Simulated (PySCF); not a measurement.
A side-by-side comparison of computed properties.

First species: C4H8O2.
InChI=1S/C4H8O2/c1-3-6-4-5-2/h3H,1,4H2,2H3

Second species: C5H7FSi.
InChI=1S/C5H7FSi/c1-2-3-7-4-5(7)6/h1,5,7H,3-4H2/t5-,7+/m0/s1

Levels: PBE0/def2-SVPD for dipole moment, HOMO energy, LUMO energy, HOMO–LUMO gap, static isotropic polarisability and electronic spatial extent ⟨r²⟩ about the centre of nuclear charge; TDDFT PBE0/def2-SVPD for lowest singlet excitation; TDA PBE0/def2-SVPD for lowest triplet excitation (Tamm–Dancoff); GFN2-xTB for rotational constant A and rotational constant C. Geometries: GFN2-xTB. Each species is one conformer at its optimised geometry, gas phase, non-relativistic unless stated; the electronic structure was computed with PySCF and density fitting.

Dipoles, sizes and rotational constants follow the conformer. The torsions of the flexible species, by atom-mapped SMILES:
- `[CH2:1]=[CH:2][O:3][CH2:4][O:5][CH3:6]`: C1–C2–O3–C4 170°, C2–O3–C4–O5 -65°, O3–C4–O5–C6 -66°
- `[CH:1]#[C:2][CH2:3][Si@@H:4]1[CH2:5][C@H:6]1[F:7]`: C2–C3–Si4–C5 27°

Which of the two has the higher HOMO–LUMO gap, and by how much?

The first: 7.38 eV against 7.11 eV, a difference of 0.27 eV.

Which has the higher ⟨r²⟩?

The second: 1043 bohr² against 691 bohr², a difference of 352 bohr².

Which of the two has the higher rotational constant A, and by how much?

The first: 7.892 GHz against 3.847 GHz, a difference of 4.045 GHz.

Which has the higher S1 energy?

The first: 6.59 eV against 6.02 eV, a difference of 0.57 eV.

Which of the two has the higher T1 energy, and by how much?

The second: 4.92 eV against 4.28 eV, a difference of 0.64 eV.

Which of the two has the higher dipole moment, and by how much?

The second: 2.26 D against 0.78 D, a difference of 1.48 D.

Which of the two has the higher static isotropic polarisability, and by how much?

The second: 83.0 au against 60.7 au, a difference of 22.3 au.

Which has the higher LUMO energy?

The first: 0.51 eV against 0.20 eV, a difference of 0.31 eV.

On the first: The vertical singlet–triplet gap S1 − T1 is 2.31 eV (TDDFT singlet less Tamm–Dancoff triplet; S1: HOMO→LUMO, weight 0.47, beside HOMO→LUMO+1, weight 0.42; T1: HOMO→LUMO, weight 0.84). The principal polarisabilities are 50.9, 55.1 and 76.2 au; their mean is the isotropic value.

On the second: In wavenumbers S1 is 48600 cm⁻¹ (1 eV = 8065.54 cm⁻¹). The vertical singlet–triplet gap S1 − T1 is 1.10 eV (TDDFT singlet less Tamm–Dancoff triplet; S1: HOMO→LUMO+1, weight 0.66; T1: HOMO→LUMO, weight 0.83).

Run times: of two timed runs behind this (TDDFT PBE0/def2-SVPD; inputs of 14 atoms), the shorter needed 24 s of wall time and the longer 39 s, on one thread of Arm Neoverse V1 (where recorded). Some hosts were shared with other jobs.
